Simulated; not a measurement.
Start from `N[C](=O)[GeH2][OH]` and change one atom or group to get `NC(=O)S`.

PBE0-D4/def2-TZVP geometries, multiplicity 1. Each molecule was computed in one conformer, which needn't be the lowest.

Scalar relativity is left out up to krypton.

| property | `N[C](=O)[GeH2][OH]` |
| --- | --- |
| LUMO energy (ωB97M-V/def2-TZVPP) / eV | 1.66 |
| HOMO energy (ωB97M-V/def2-TZVPP) / eV | -9.71 |
| size of the dipole moment (B3LYP/def2-TZVPP) / D | 4.60 |
| HOMO–LUMO gap (PBE0/def2-TZVPP) / eV | 7.18 |
| LUMO energy (PBE0/def2-TZVPP) / eV | -0.25 |
| HOMO–LUMO gap (B3LYP/def2-TZVPP) / eV | 6.71 |

Q: What does the change do to each property? (An estimate is asked.)

A: Computed: 
```
                                        property  `NC(=O)S`  shift
           LUMO energy (ωB97M-V/def2-TZVPP) / eV       1.68   0.02
           HOMO energy (ωB97M-V/def2-TZVPP) / eV      -9.97  -0.26
size of the dipole moment (B3LYP/def2-TZVPP) / D       4.30  -0.30
            HOMO–LUMO gap (PBE0/def2-TZVPP) / eV       7.67   0.49
              LUMO energy (PBE0/def2-TZVPP) / eV      -0.07   0.18
           HOMO–LUMO gap (B3LYP/def2-TZVPP) / eV       7.12   0.41
```

With PBE0 the HOMO falls by 0.32 eV and the LUMO rises by 0.18 eV, so the gap widens by about 0.50 eV. PBE moves the HOMO by -0.40 eV and ωB97M-V by -0.26 eV. The zero-point energy changes by -53.8 kJ/mol with -9 modes. Dipoles are sizes alone; their direction can turn.

B3LYP here is the variant with VWN-RPA as its local correlation; programs differ in this.

Positive LUMOs are unbound, so they and the gaps depend on the basis.

Wall-clock times of runs on species here (7 to 10 atoms): PBE0-D4/def2-TZVPP single point (2 runs), 2.1 s each; B97M-V/def2-TZVPP single point (2 runs), 4.8 to 6.5 s each; wB97M-V/def2-TZVPP single point (2 runs), 7 s each; PBE0-D4/def2-TZVP relaxation (2 runs), 20 to 23 s each; PBE0-D4/def2-TZVP vibrational analysis (2 runs), 62 s to 2 min each. They ran on 2 to 4 threads of Arm Neoverse V2 or Intel Xeon Platinum 8488C. The hosts were shared, and the program was a development build.
